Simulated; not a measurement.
Reactions of CH$_{5}$MgNS, SMILES `C[S][Mg][NH2]`.

Computed with an electronic-structure code on PBE0-D4/def2-TZVP structures; ΔE is electronic, products minus reactants. CCSD(T)/CBS adds triple-zeta CCSD(T) − MP2 to the extrapolated MP2 energy (def2 sets, frozen cores). This one scheme is used for every species. DFT in def2-TZVPP. For Ge, Li, Mg outer-core shells are correlated without core-valence functions, which leaves a few kJ/mol of doubt a bond. Scalar relativity is left out up to krypton. Each species was taken in one conformer, which may not be the lowest.

```json
{"reaction": "`C[S][Mg][NH2]` + CH₃SH → `C[S][Mg][S]C` + NH₃", "r2SCAN-D4 (kJ/mol)": "-60", "MP2/CBS(def2) (kJ/mol)": "-59", "CCSD(T)/CBS(def2) (kJ/mol)": "-59"}
{"reaction": "`C[S][Mg][NH2]` + `CCN` → `[CH3][Mg][NH2]` + `CSCN`", "r2SCAN-D4 (kJ/mol)": "117", "MP2/CBS(def2) (kJ/mol)": "116", "CCSD(T)/CBS(def2) (kJ/mol)": "117"}
{"reaction": "`C[S][Mg][NH2]` + `[SH][Ge][SH]` → `[NH2][Mg][SH]` + `C[S][Ge][SH]`", "r2SCAN-D4 (kJ/mol)": "-24", "MP2/CBS(def2) (kJ/mol)": "-25", "CCSD(T)/CBS(def2) (kJ/mol)": "-23"}
{"reaction": "`C[S][Mg][NH2]` + `[Li][N](C)C` → `C[N](C)[Mg][NH2]` + `[Li][S]C`", "r2SCAN-D4 (kJ/mol)": "-15", "MP2/CBS(def2) (kJ/mol)": "-23", "CCSD(T)/CBS(def2) (kJ/mol)": "-23"}
{"reaction": "`C[S][Mg][NH2]` + H₂O → `C[S][Mg][OH]` + NH₃", "r2SCAN-D4 (kJ/mol)": "-64", "MP2/CBS(def2) (kJ/mol)": "-63", "CCSD(T)/CBS(def2) (kJ/mol)": "-61"}
{"reaction": "`C[S][Mg][NH2]` + `O[SiH2]S` → `CS[SiH2]O` + `[NH2][Mg][SH]`", "r2SCAN-D4 (kJ/mol)": "-22", "MP2/CBS(def2) (kJ/mol)": "-21", "CCSD(T)/CBS(def2) (kJ/mol)": "-20"}
{"reaction": "`C[S][Mg][NH2]` + `C[S][Ge][OH]` → `C[S][Mg][S]C` + `[NH2][Ge][OH]`", "r2SCAN-D4 (kJ/mol)": "-17", "MP2/CBS(def2) (kJ/mol)": "-18", "CCSD(T)/CBS(def2) (kJ/mol)": "-20"}
{"reaction": "`C[S][Mg][NH2]` + H₂ → `C[S][MgH]` + NH₃", "r2SCAN-D4 (kJ/mol)": "39", "MP2/CBS(def2) (kJ/mol)": "52", "CCSD(T)/CBS(def2) (kJ/mol)": "41"}
{"reaction": "`C[S][Mg][NH2]` + CH₃OH → `C[O][Mg][NH2]` + CH₃SH", "r2SCAN-D4 (kJ/mol)": "-2", "MP2/CBS(def2) (kJ/mol)": "-5", "CCSD(T)/CBS(def2) (kJ/mol)": "-3"}
{"reaction": "`C[S][Mg][NH2]` + `O[SiH3]` → `[NH2][Mg][O][SiH3]` + CH₃SH", "r2SCAN-D4 (kJ/mol)": "-40", "MP2/CBS(def2) (kJ/mol)": "-45", "CCSD(T)/CBS(def2) (kJ/mol)": "-45"}
```

Largest T1 diagnostic: 0.014, for `[SH][Ge][SH]`.

Wall-clock times of runs on species here (2 to 13 atoms): PBE0-D4/def2-TZVPP single point (25 runs), 0.05 to 7.5 s each on 2 to 4 threads; r2SCAN-D4/def2-TZVPP single point (25 runs), 0.2 to 11 s each on 2 to 4 threads; PBE0-D4/def2-TZVP relaxation (25 runs), 0.15 to 74 s each on 2 to 4 threads, plus one NVIDIA H100 GPU for 2 of the runs; CCSD(T)/def2-TZVPP single point (25 runs), 0.1 s to 7.8 min each on 2 to 4 threads, plus one NVIDIA H100 GPU for 5 of the runs; PBE0-D4/def2-TZVP vibrational analysis (22 runs), 0.15 s to 3.2 min each on 2 to 4 threads. They ran on various AMD EPYC, Arm Neoverse and Intel Xeon processors (where recorded). Some hosts and some GPUs were shared with other jobs. The program was a development build.
